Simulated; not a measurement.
Species: Dy IV. Configuration: [Xe] 4f9. Method: scalar-relativistic Kohn-Sham, BLYP, spin-polarised, spherical densities, point nucleus; open shells are filled with parallel spins first (spin-orbit coupling, left out, can overturn this in heavy ions); computed with a radial shooting solver on a logarithmic mesh with Libxc functionals.

Unscreened Slater integrals over Kohn-Sham orbitals (hartree). They are taken over the spin-up orbitals.

| integral | value |
|---|---|
| F0(4f,4f) | 1.1683 |
| F2(4f,4f) | 0.55040 |
| F4(4f,4f) | 0.34433 |
| F6(4f,4f) | 0.24743 |
| F0(4f,5p) | 0.73426 |
| F2(4f,5p) | 0.25217 |
| G2(4f,5p) | 0.13028 |
| G4(4f,5p) | 0.10083 |
| F0(4f,5s) | 0.82418 |
| G3(4f,5s) | 0.15340 |
| F0(5p,5p) | 0.61145 |
| F2(5p,5p) | 0.32985 |
| F0(5p,5s) | 0.65372 |
| G1(5p,5s) | 0.43711 |
| F0(5s,5s) | 0.70894 |

Derived for the open shells (J is the average intra-shell exchange parameter used in DFT+U). 4f: F4/F2 = 0.626, F6/F2 = 0.450, J = (286 F2 + 195 F4 + 250 F6)/6435 = 0.04451 hartree.

Time and hardware: the run behind this took 0.37 s of wall time on one thread (processor not recorded).
